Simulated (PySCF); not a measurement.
## `Fc1cccc2c(-c3ccncc3)cccc12`, C₁₅H₁₀FN

Geometry:
```tsv
atom	x (Å)	y (Å)	z (Å)
F1	-4.503	-0.310	0.483
C2	-3.325	-0.061	-0.130
C3	-3.326	0.354	-1.430
C4	-2.101	0.635	-2.051
C5	-0.923	0.476	-1.376
C6	-0.904	0.019	-0.040
C7	0.298	-0.164	0.696
C8	1.617	0.017	0.065
C9	2.562	0.878	0.617
C10	3.797	0.995	0.001
N11	4.137	0.324	-1.086
C12	3.246	-0.505	-1.604
C13	1.981	-0.696	-1.076
C14	0.241	-0.536	2.019
C15	-0.983	-0.778	2.655
C16	-2.155	-0.642	1.965
C17	-2.138	-0.237	0.616
H18	-4.258	0.474	-1.958
H19	-2.100	0.983	-3.073
H20	0.011	0.714	-1.863
H21	2.328	1.452	1.501
H22	4.555	1.660	0.395
H23	3.566	-1.042	-2.488
H24	1.293	-1.396	-1.526
H25	1.160	-0.670	2.570
H26	-0.990	-1.082	3.691
H27	-3.106	-0.835	2.439
```

Computed with quadratic response CAM-B3LYP/def2-SVPD first hyperpolarisability, Taylor convention, gas phase (PySCF 2.14.0). Geometry: GFN2-xTB.

(1) Give the tensor of the static β(0;0,0) in the axes of these coordinates.

Answers

(1) In au, Taylor convention; rows are the first index (the induced dipole):
|  | xx | yy | zz | xy | xz | yz |
| --- | --- | --- | --- | --- | --- | --- |
| x | -254.4 | -5.6 | -1.9 | -37.3 | +103.3 | -3.7 |
| y | -37.3 | -1.3 | +11.3 | -5.6 | -3.7 | -5.9 |
| z | +103.3 | -5.9 | -46.6 | -3.7 | -1.9 | +11.3 |

Norm of βᵢ = ⅓ Σⱼ (βᵢⱼⱼ + βⱼᵢⱼ + βⱼⱼᵢ): 268.2 au, hyper-Rayleigh value 124.0 au.

Cost: the PySCF run behind this (27 atoms in its input) took 4.8 min of wall time on 4 threads of Arm Neoverse V2, with a peak memory of 3.1 GiB. The host was shared with other jobs, which can slow a run.
